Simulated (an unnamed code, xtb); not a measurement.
# Relative energy of two isomers of C5H8ClFSi

Structure X: `FCC1=C(Cl)C[SiH2]C1`, a singlet. Structure Y: `F[C@@H]1C=CCC[Si@@H]1Cl`, a singlet. Both are isolated molecules in the gas phase, relaxed with PBE-D3(BJ)/def2-SVP; the shapes shown needn't be the lowest conformers.

X (Å):

```yaml
atoms:
  - { symbol: C, position_ang: [1.2763, 1.2514, -0.4042] }
  - { symbol: C, position_ang: [0.0589, 0.4308, -0.7115] }
  - { symbol: C, position_ang: [-1.0730, 0.4114, 0.0414] }
  - { symbol: C, position_ang: [-2.2386, -0.4704, -0.3189] }
  - { symbol: C, position_ang: [0.0923, -0.4694, -1.9307] }
  - { symbol: Cl, position_ang: [-1.2489, 1.3851, 1.4929] }
  - { symbol: F, position_ang: [1.7589, 1.8553, -1.5631] }
  - { symbol: Si, position_ang: [-1.6683, -1.2072, -1.9929] }
  - { symbol: H, position_ang: [1.0483, 2.0340, 0.3495] }
  - { symbol: H, position_ang: [2.0860, 0.5973, -0.0008] }
  - { symbol: H, position_ang: [-2.4129, -1.2418, 0.4624] }
  - { symbol: H, position_ang: [-3.1761, 0.1207, -0.3889] }
  - { symbol: H, position_ang: [-1.6959, -2.7104, -2.0178] }
  - { symbol: H, position_ang: [-2.4821, -0.6869, -3.1454] }
  - { symbol: H, position_ang: [0.8787, -1.2502, -1.8239] }
  - { symbol: H, position_ang: [0.3658, 0.1175, -2.8322] }
```

Y (Å):

```xyz
16

C    -0.2870    2.5887   -0.5595
C     0.4181    1.4698   -1.2668
C     0.5933    0.2502   -0.7110
C     0.0634   -0.0946    0.6626
C    -1.4548    0.1948    0.8197
Cl   -3.2996    1.7073   -1.4325
F    -0.4768    3.6875   -1.3951
Si   -1.9395    1.8970    0.1360
H     0.3181    2.9253    0.3219
H     0.7842    1.6992   -2.2815
H     1.1318   -0.5248   -1.2791
H     0.2651   -1.1592    0.8970
H     0.6213    0.4894    1.4314
H    -1.7664    0.1043    1.8808
H    -2.0403   -0.5562    0.2499
H    -2.5525    2.8211    1.1478
```

Quicker runs give these differences E(Y) − E(X): GFN2-xTB −0.781 eV; HF/STO-3G −1.258 eV (at GFN2-xTB geometries); r2SCAN-D4/def2-SVP −1.164 eV (at GFN2-xTB geometries).

**Question.** Estimate E(Y) − E(X) at the level CCSD(T)/def2-SVP + ΔMP2/def2-TZVPP.

**Answer.** Calculated at CCSD(T)/def2-SVP + ΔMP2/def2-TZVPP: E(Y) − E(X) = −1.237 eV, so structure Y lies lower.

How the difference moves with the method:

```
                             level             geometry  E(Y) − E(X) (eV)  departure from the last row (eV)  job, with rough time for the two
                          GFN2-xTB             GFN2-xTB              −0.781                            +0.456                      optimisation
                         HF/STO-3G             GFN2-xTB              −1.258                            −0.021              single point, 0.44 s
                r2SCAN-D4/def2-SVP             GFN2-xTB              −1.164                            +0.073               single point, 4.5 s
               PBE-D3(BJ)/def2-SVP  PBE-D3(BJ)/def2-SVP              −1.143                            +0.094                optimisation, 42 s
                       HF/def2-SVP  PBE-D3(BJ)/def2-SVP              −1.330                            −0.094           part of the CCSD(T) run
                      MP2/def2-SVP  PBE-D3(BJ)/def2-SVP              −1.128                            +0.109           part of the CCSD(T) run
                  CCSD(T)/def2-SVP  PBE-D3(BJ)/def2-SVP              −1.137                            +0.100                      single point
CCSD(T)/def2-SVP + ΔMP2/def2-TZVPP  PBE-D3(BJ)/def2-SVP              −1.237                                                  single point, 99 s
```

As drawn, Y has 1 Cl–Si, 1 C–H in place of 1 C–Cl, 1 Si–H. Structure X has a 5-membered ring, Y a 6-membered ring.

None of the levels shown reverses the order. The largest departure from CCSD(T)/def2-SVP + ΔMP2/def2-TZVPP is that of GFN2-xTB, 0.456 eV. The last row adds to CCSD(T) the change of the MP2 difference between the two basis sets, here −0.100 eV.

With thermal terms from frequencies at re-optimised GFN2-xTB minima (ideal gas, soft modes damped towards free rotors, one conformer each, 298.15 K, 1 atm): the zero-point term adds +0.115 eV; ΔH is −1.136 and ΔG −1.099 eV.

The correlated steps freeze 16 core orbitals. Mirror images aren't counted in ΔG. Codes used: unnamed code, xtb 6.7.1; the last row on 4 threads of Arm Neoverse V2 on a shared host.

Wall time of the runs with 16 atoms in the input: unnamed code (10 runs), 0.22 to 38 s each. They ran on 4 threads of Arm Neoverse V2. The times give a sense of scale. The machines were shared, so the times are rough. The unnamed code was a development build.
